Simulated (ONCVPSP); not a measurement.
Ho ONCV: all-electron and pseudo phase curves

ONCVPSP 4.0.1 input, shortened (lines: element, Z, core and valence counts, functional; n l f; lmax; l rc ep ncon nbas qcut; lloc lpopt rc5 dvloc0; l nproj debl; icmod fcfact rcfact), PBEsol, scalar-relativistic:

```
  Ho 67.00   10    4  -116133      upf
    1    0    2.00
    2    0    2.00
    2    1    6.00
    3    0    2.00
    3    1    6.00
    3    2   10.00
    4    0    2.00
    4    1    6.00
    4    2   10.00
    4    3   10.00
    5    0    2.00
    5    1    6.00
    5    2    1.00
    6    0    2.00
    2
    0    2.25    0.00    3    6    6.80
    1    1.50    0.00    3    7    5.10
    2    3.35    0.00    4    8    3.70
    4    5    1.45    0.00
    0    2    1.40
    1    2    2.10
    2    2    0.50
    0    0.00    0.00
```

The phase is arctan(r·R′/R) of the radial function R(r), unwrapped; energies in Ha, scanned from -4 to 5 Ha. A pole is an energy at which the radial function vanishes at the test radius. The pseudo phase is shifted by a multiple of π to meet the all-electron one at the reference energy, and phase errors are pseudo minus all-electron; the curves can meet again beyond the range given. Levels narrower than the energy grid can be missing from the lists of poles.

Task: For each channel, where are the poles, and over which energies does the pseudopotential scatter like the atom?

Result:

```json
{"channel": "s", "radius (bohr)": "2.29", "reference energy (Ha)": "-0.16", "poles, all-electron": "-1.87, 2.96", "poles, pseudo": "-1.87, 2.80, 4.19", "unbroken range about the reference energy with phases within 0.05 rad": "below 3.3", "phase error 1 Ha above the reference energy (rad)": "-0.002"}
{"channel": "p", "radius (bohr)": "1.52", "reference energy (Ha)": "-1.07", "poles, all-electron": "1.51", "poles, pseudo": "1.51", "unbroken range about the reference energy with phases within 0.05 rad": "the whole range", "phase error 1 Ha above the reference energy (rad)": "+0.000"}
{"channel": "d", "radius (bohr)": "3.40", "reference energy (Ha)": "-0.08", "poles, all-electron": "0.10, 1.93, 4.94", "poles, pseudo": "0.10, 2.04", "unbroken range about the reference energy with phases within 0.05 rad": "below 2.5", "phase error 1 Ha above the reference energy (rad)": "+0.010"}
```

Note: no bound ghost flagged; GHOST(+) flagged for s at 108.8 eV, d at 198.9 eV.

Phases in the d channel:

```tsv
E (Ha)	all-electron	pseudo
-3.98	1.454	1.454
-3.50	1.445	1.445
-3.02	1.434	1.434
-2.54	1.419	1.419
-2.06	1.399	1.399
-1.58	1.368	1.369
-1.10	1.314	1.314
-0.62	1.172	1.173
-0.14	-0.729	-0.729
0.34	-1.828	-1.828
0.82	-3.736	-3.725
1.30	-4.540	-4.531
1.78	-4.683	-4.670
2.26	-4.776	-4.745
2.74	-4.930	-4.822
3.22	-6.583	-4.963
3.70	-7.659	-5.776
4.18	-7.777	-7.477
4.66	-7.830	-7.690
```

Cost: the ONCVPSP run behind this took 5.1 s on one thread (processor not recorded).
